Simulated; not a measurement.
Consider the formal exchange of groups at a Ge–C bond: `[CH3][GeH2][CH]=O` + `CC(=S)[NH][AlH2]` → `O=[CH][GeH2][AlH2]` + `CNC(C)=S`.

Program: an electronic-structure code. Geometries: PBE0-D4/def2-TZVP. ΔE: electronic, gas phase. CCSD(T)/CBS adds triple-zeta CCSD(T) − MP2 to the extrapolated MP2 energy (def2 sets, frozen cores). For Ge outer-core shells are correlated without core-valence functions, which leaves a few kJ/mol of doubt a bond. Scalar relativity is left out up to krypton. One conformer a species, not always the lowest.

`[CH3][GeH2][CH]=O`:

Cartesian coordinates in Å:
```
C -0.345 0.546 1.351
Ge -0.311 -0.697 -0.143
C 0.815 0.101 -1.599
O 1.342 1.173 -1.477
H -0.949 0.151 2.168
H 0.670 0.719 1.709
H -0.764 1.500 1.027
H 0.308 -2.058 0.236
H -1.714 -0.960 -0.725
H 0.949 -0.475 -2.547
```

`CC(=S)[NH][AlH2]`:

Cartesian coordinates in Å:
```
C -1.404 0.023 -0.440
C -0.198 -0.834 -0.678
S -0.248 -2.150 -1.659
N 0.936 -0.455 -0.030
Al 1.323 0.908 1.097
H -1.663 0.035 0.623
H -1.206 1.059 -0.733
H -2.251 -0.352 -1.008
H 1.689 -1.097 -0.256
H 2.819 0.917 1.593
H 0.203 1.944 1.490
```

`O=[CH][GeH2][AlH2]`:

Z-matrix (Å, degrees):
```
Ge
C 1 2.013
Al 1 2.482 2 109.4
H 1 1.545 2 105.8 3 119.8
H 1 1.538 2 106.9 3 -124.7
O 2 1.199 1 123.2 3 89.5
H 2 1.116 1 116.8 3 -88.8
H 3 1.586 1 118.5 2 53.7
H 3 1.585 1 121.0 2 -125.6
```

`CNC(C)=S`:

```xyz
12

C    -0.339   -1.463   -0.216
N    -0.345   -0.210   -0.929
C     0.042    0.980   -0.453
C     0.491    0.996    0.976
S     0.016    2.335   -1.393
H    -0.782   -2.227   -0.854
H     0.675   -1.784    0.043
H    -0.928   -1.408    0.703
H    -0.636   -0.204   -1.895
H     0.807    1.999    1.247
H     1.321    0.301    1.132
H    -0.322    0.685    1.639
```

```
             level  ΔE (kJ/mol)
SCS-MP2/def2-TZVPP        131.8
     HF/def2-QZVPP        122.8
```

Problem. What does CCSD(T)/CBS give? (Best estimate.)

Solution. Computed: +122.7 kJ/mol. The listed levels differ from it by 9.1, 0.1 kJ/mol.

Largest T1 diagnostic among the species: 0.017.

From PBE to PBE0 (25 % exact exchange), in def2-TZVPP and without D4, ΔE moves by +5.7 kJ/mol.

CCSD(T)/CBS has its own doubt, a few kJ/mol and more with outer-core shells, so smaller differences from it don't rank the levels.

Wall times of runs on species here (9 to 12 atoms): PBE0-D4/def2-TZVPP single point (4 runs), 2.8 to 3.8 s each; MP2/def2-QZVPP single point (4 runs), 20 to 35 s each; PBE0-D4/def2-TZVP relaxation (4 runs), 23 to 76 s each; PBE0-D4/def2-TZVP vibrational analysis, 1.9 min; CCSD(T)/def2-TZVPP single point (4 runs), 1.8 to 3.3 min each. They ran on 4 threads of Arm Neoverse V1 (where recorded). Some hosts were shared with other jobs. The program was a development build.
